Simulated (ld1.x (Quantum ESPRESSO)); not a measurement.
Building the PAW potential for ruthenium (PBE, scalar-relativistic).

Ru (Z = 44), PAW, made with ld1.x (Quantum ESPRESSO) 7.5 (PBE, scalar-relativistic). Core [Kr], reference 4d7 5s1 5p0. Waves: 5s (bound): rcut 2.75, rcutus 3.30 bohr; 5s channel at 1.7 Ry: rcut 2.75, rcutus 3.30 bohr; 5p (bound, empty): rcut 3.25, rcutus 4.55 bohr; 5p channel at 4.15 Ry: rcut 3.25, rcutus 4.55 bohr; 4d (bound): rcut 1.75, rcutus 2.05 bohr; 4d channel at 0.25 Ry: rcut 1.75, rcutus 2.05 bohr. Local part: all-electron potential smoothed inside 3.15 bohr (lloc = -1). Core correction: Bessel-smoothed model core inside 1.45 bohr. Augmentation charge: PSQ, inside the norm-conserving radii.

Does the generator finish with these settings?

No. ld1.x (Quantum ESPRESSO) 7.5 stopped with "new_paw_hamiltonian: negative rho": the spherical valence density built from the smooth waves and the augmentation charge turned negative at some radius.

Timing: the run behind this lasted 0.24 s of wall time on one thread (processor not recorded).
